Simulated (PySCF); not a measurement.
# Polarisability and C₆ of Rn (radon, neutral)

[Rn], closed-shell 1S. Calculation: PySCF 2.14, in aug-cc-pwCVTZ-DK3 with one added diffuse shell each of s, d, f type (12s10p9d6f1g, 138 functions); scalar relativity by spin-free X2C-1e. Coupled (time-dependent) response in atomic units; α is the mean over directions.

| method | mean α (bohr³) | C₆ (like pair) | S(−4) |
| --- | --- | --- | --- |
| PBE0 | 34.28 | 421.4 | 203.6 |

S(−4) is the Cauchy moment in α(ω) = α(0) + S(−4) ω² + …

Reference α: 35 ± 2 bohr³ (recommended; Schwerdtfeger and Nagle, table of static dipole polarizabilities (2023 update)). Published C₆: 408.0 (Gould and Bucko (2016)).

α(iu) at PBE0:

```csv
u (hartree),α(iu) (bohr³)
0,34.28
0.0500,33.78
0.100,32.40
0.200,28.09
0.300,23.39
0.500,15.94
0.750,10.43
1.00,7.357
1.50,4.340
2.00,2.948
3.00,1.678
5.00,0.7768
```

A single London oscillator, α(iu) = α/(1 + u²/ω²), gives C₆ = (3/4) ω α². Matching the computed C₆ needs ω = 4 × 421.4 / (3 × 34.28²) = 0.478 hartree.

Spin-orbit coupling, which splits the p, d and f shells strongly at this Z, is absent.
